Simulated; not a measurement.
A nudged elastic band was laid between two geometries of CH2BF2N (7 atoms, charge 0, multiplicity 1).

Computed with RHF/6-31G* in the program.

```yaml
movable_images: 7
climbing_image: from the first iteration
spring: 5.0 eV/Å²
optimiser: lbfgs
start_path: through a guess of the saddle point
force_threshold: 0.05 eV/Å
iteration_limit: 60
end_points: relaxed
```

First end point:

```xyz
7
Properties=species:S:1:pos:R:3
C -0.750 0.250 0.952
N 0.346 0.231 0.368
B 0.811 -0.223 -0.885
F 1.293 -1.437 -1.031
F 0.867 0.580 -1.922
H -1.671 -0.138 0.528
H -0.835 0.669 1.945
```

Last end point:

```xyz
7
Properties=species:S:1:pos:R:3
C -1.130 -0.176 1.126
N -0.154 0.443 0.448
B 0.606 -0.040 -0.672
F 0.395 -1.226 -1.173
F 1.527 0.723 -1.201
H -1.252 -1.156 0.657
H 0.070 1.364 0.770
```

Problem. Which bonds break or form, and what moves?

Solution. Bonds broken: C1–H7. Bonds formed: N2–H7.

Problem. Give the energies along the band, and the barrier.

Solution. The run converged. The highest image is number 5 of 0 to 8, 101.8 kcal/mol above the first end and 68.7 kcal/mol above the last; the last end lies 33.1 kcal/mol above the first. Neighbouring images differ by up to 3.1 eV, so the band resolves the path poorly. Another band between the same ends (7 images) ends at a top of the same energy, where a vibrational analysis finds 2 clearly imaginary modes. The orbitals stay closed-shell, which can raise the energy where a bond breaks towards radicals; this wasn't checked here.

| image | path coordinate (Å) | energy (kcal/mol) | C1–H7 (Å) | N2–H7 (Å) |
| --- | --- | --- | --- | --- |
| 0 | 0.00 | 0.0 | 1.08 | 2.02 |
| 1 | 0.57 | 0.9 | 1.08 | 2.02 |
| 2 | 1.14 | 1.6 | 1.08 | 2.02 |
| 3 | 1.71 | 1.9 | 1.08 | 2.01 |
| 4 | 2.28 | 31.2 | 1.07 | 1.67 |
| 5 | 2.83 | 101.8 | 1.26 | 1.20 |
| 6 | 3.15 | 71.7 | 1.53 | 1.03 |
| 7 | 3.46 | 41.7 | 1.80 | 1.00 |
| 8 | 3.78 | 33.1 | 1.98 | 1.00 |

Problem. What is the geometry of the highest image?

Solution. 
```xyz
7
Properties=species:S:1:pos:R:3:forces:R:3
C -0.917 -0.032 1.065 -0.01 0.00 0.01
N 0.000 0.532 0.311 0.00 -0.01 0.00
B 0.691 -0.037 -0.816 0.00 0.00 0.00
F 0.437 -1.270 -1.188 0.00 0.00 0.00
F 1.576 0.646 -1.488 0.00 0.01 0.00
H -1.227 -1.058 0.858 0.00 0.00 0.00
H -0.500 1.151 1.213 0.01 0.01 -0.01
```

The band took 51 iterations and roughly 2.8 core-minutes.

The run took 2.8 min on 1 thread of AMD EPYC 9R45 (Zen 5) (shared host), peak memory 0.15 GiB.
